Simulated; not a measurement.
Values are calculated unless marked as measured or tabulated.
Q: The fermium ion Fm11+ is in [Hg] 5f6 6p3. Level of theory: scalar-relativistic Kohn-Sham, r2SCAN, spin-polarised, spherical densities, finite nucleus; meta-GGA in the generalised Kohn-Sham scheme; Fermi nuclear charge, rms radius of each element as measured or else 0.836 A^(1/3) + 0.57 fm (a radial shooting solver on a logarithmic mesh with Libxc functionals). Open shells are filled with parallel spins first. One electron is removed from 6s, 5d, 5f, 6p in turn, with full relaxation. Which removal costs least, and what does each cost?

A: 6p 194.95 eV; 5f 200.21 eV; 6s 232.72 eV; 5d 337.07 eV. The 6p electron leaves first.

Run times: 5 timed runs behind this took 0.19 s of wall time each, on one thread (processor not recorded).
